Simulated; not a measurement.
## 1,2-elimination

Start structure (CH$_{4}$F$_{2}$Si, closed shell), relaxed at PBE0-D4/def2-TZVP:

Si1  (-0.423, -0.075, 0.736)
H2  (0.121, -1.034, 1.719)
C3  (0.528, 0.046, -0.834)
H4  (0.559, -0.922, -1.340)
F5  (-0.486, 1.351, 1.439)
F6  (-1.924, -0.501, 0.426)
H7  (0.069, 0.772, -1.510)
H8  (1.555, 0.362, -0.637)
(Å)

The step: CH₄F₂Si ([CH3][SiH]([F])[F]) → CH₂F₂Si ([CH2][Si]([F])[F]) + H₂; bonds formed: H2–H4; bonds broken: Si1–H2, C3–H4. Basis: def2-TZVPP and def2-QZVPP; cores frozen in the correlated methods. Extrapolation: Hartree–Fock as exp(−7.88 √X), correlation as X^−2.97. Energies below are by CCSD(T) at an estimated basis limit (MP2 extrapolated from triple and quadruple zeta, plus CCSD(T) − MP2 in triple zeta).

What are the electronic barrier and the energy of the step, from the start structure to the end structure? (Judge from chemistry; the value comes from the calculation.)

By the calculation: Barrier 92.02 kcal/mol; step energy 72.07 kcal/mol (uphill); reverse barrier, their difference, 19.95 kcal/mol. Barrier and step energy count from the start structure, the reverse barrier from the end structure.

The saddle point: One imaginary mode of 1092i cm⁻¹.
| pair | start (Å) | saddle (Å) | end (Å) |
| --- | --- | --- | --- |
| H2–H4 | 3.09 | 0.96 | 0.75 |
| Si1–H2 | 1.48 | 1.75 | 2.90 |
| C3–H4 | 1.09 | 1.83 | 3.44 |

Zero-point energy (harmonic, PBE0-D4): ZPE is 32.26 kcal/mol at the start and 27.98 kcal/mol at the saddle, so the barrier goes from 92.02 to 87.74 kcal/mol.

First-order rate constant out of the start structure at 898 K by transition-state theory, with harmonic vibrational free energies alone and no tunnelling: ΔA‡ = 88.06 kcal/mol, so k = (kB T/h) exp(−ΔA‡/kB T) ≈ 10^-8 s⁻¹ (an order of magnitude at best: rotation, the number of equivalent paths and anharmonicity are left out).

T1 diagnostic: at most 0.014.

Labels in which every atom is bracketed show which atoms are joined, not bond orders.

For scale, one of the runs: CCSD(T)/def2-TZVPP, 191 basis functions, launched by `dft run in.yaml --threads 2 --pin off --events-out ev --progress --plain --max-ram 4352MiB`. The run took 25 s on 2 CPU threads of an AMD EPYC 9R45 (shared host), with 2.2 GiB of host memory at its peak.
